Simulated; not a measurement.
CH4BO, SMILES `C[B-]O` (excited triplet) (charge -1, multiplicity 3). This triplet is an excited state, 0.58 eV above the relaxed singlet at the level frozen-core SC-NEVPT2@CASSCF(2e,2o)/aug-cc-pVTZ.

Cartesian coordinates (Å):
SMILES: C[B-]O
```xyz
7

C     -0.8153     0.0132     0.0145
B      0.5466    -0.7465     0.1715
O      1.8156    -0.3616     0.0488
H     -1.4255    -0.4897    -0.7494
H     -1.3771    -0.0555     0.9572
H     -0.7280     1.0683    -0.2562
H      1.9837     0.5718    -0.1864
```
Charge -1, spin multiplicity 3.

### Question
Give the natural occupations of the active orbitals, the CASSCF energy and the corrected energy for frozen-core SC-NEVPT2@CASSCF(6e,6o)/aug-cc-pVTZ // B3LYP-D3(BJ)/def2-TZVPD.

### Answer

```yaml
natural_occupations: 1.98, 1.98, 1.00, 1.00, 0.02, 0.02
CASSCF energy: -139.8188 Ha
corrected_energy: -140.2649 Ha
```
